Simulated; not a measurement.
A structure relaxed at PBE0-D4/def2-SVP, charge 0, singlet:

```xyz
10

Cu    0.324    0.411    0.151
P     2.402    0.069    0.570
H     2.761   -0.967    1.473
H     3.197    1.101    1.137
H     3.281   -0.291   -0.486
O    -1.390    0.768   -0.178
C    -2.393   -0.079   -0.572
H    -2.222   -0.568   -1.560
H    -3.358    0.467   -0.676
H    -2.601   -0.912    0.141
```

Give its formula, name or SMILES.

Cu(PH3)(OMe) (CH₆CuOP).

Summarise the bond lengths by kind (pairs closer than 1.2 times the sum of covalent radii, bridged metal pairs left out).

1 × Cu–P 2.15 Å; 1 × C–O 1.37 Å; 1 × Cu–O 1.78 Å; 3 × H–P 1.42 Å; 3 × C–H 1.11 to 1.12 Å. The metal has 2 neighbours: P 2.15 Å, O 1.78 Å.

The PBE0-D4/def2-SVP relaxation behind this (10 atoms in its input) took 25 s on 4 threads of AMD EPYC 7571. The host was shared with other jobs. The program was a development build.
